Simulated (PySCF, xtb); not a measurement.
C3H6BNO2, SMILES C1=NCB(CO1)O.

Geometry: ωB97X-D3(BJ)/def2-SVP. The structure was generated by enumeration, and PubChem lists no compound with its InChIKey, so it may never have been made. The values are those of a single conformer.

These are C-PCM-M06-2X/def2-SVP run with PySCF values and carry that method's errors.

The values are the electrostatic part of the solvation free energy, E(continuum) − E(gas) at the gas-phase geometry, in a cavity of scaled van der Waals radii (PySCF's table); cavitation and dispersion terms are not included. In vacuum the orbital gap is 9.12 eV. The dipole moment in vacuum is 3.55 D.

```tsv
solvent	ε	ΔG(elec) (kcal/mol)	dipole (D)	gap (eV)
water	78.36	-9.4	4.53	9.58
n-hexane	1.88	-4.2	3.96	9.33
ethanol	24.85	-9.1	4.49	9.57
```

For comparison, GFN2-xTB/ALPB(water) (xtb, at the GFN2-xTB geometry, all terms of that model) gives -7.5 kcal/mol.
